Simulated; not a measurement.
Values are calculated unless marked as measured or tabulated.
Isoelectronic series with 1 electrons, each ion in its NIST ground configuration. Level of theory: Dirac Kohn-Sham, PBE, spin-unpolarised, spherical densities, finite nucleus; Fermi nuclear charge, rms radius of each element as measured or else 0.836 A^(1/3) + 0.57 fm (a radial shooting solver on a logarithmic mesh with Libxc functionals). Total energies (hartree) and mean radii <r> (bohr):

ion,configuration,E (hartree),1s1/2
Pm60+,1s1,-1959.1776,0.02292
Gd63+,1s1,-2169.5766,0.02167
Ho66+,1s1,-2392.9742,0.02052
Yb69+,1s1,-2629.8702,0.01946
Ta72+,1s1,-2880.8808,0.01847
Os75+,1s1,-3146.6452,0.01756
Au78+,1s1,-3427.9277,0.01670
Pb81+,1s1,-3725.5235,0.01590
At84+,1s1,-4040.4103,0.01514
Pa90+,1s1,-4726.2842,0.01375
Pu93+,1s1,-5099.6171,0.01310
Bk96+,1s1,-5496.0311,0.01249
Fm99+,1s1,-5916.3883,0.01189
Lr102+,1s1,-6363.1346,0.01132
Sg105+,1s1,-6838.9317,0.01077
Mt108+,1s1,-7346.2023,0.01024

Estimate the row of Ra87+ (1s1).

Answer. E (hartree) -4373.4598; 1s1/2 0.01443.

Timing: 17 timed runs behind this needed 0.04 s of wall time each, on one thread (processor not recorded).
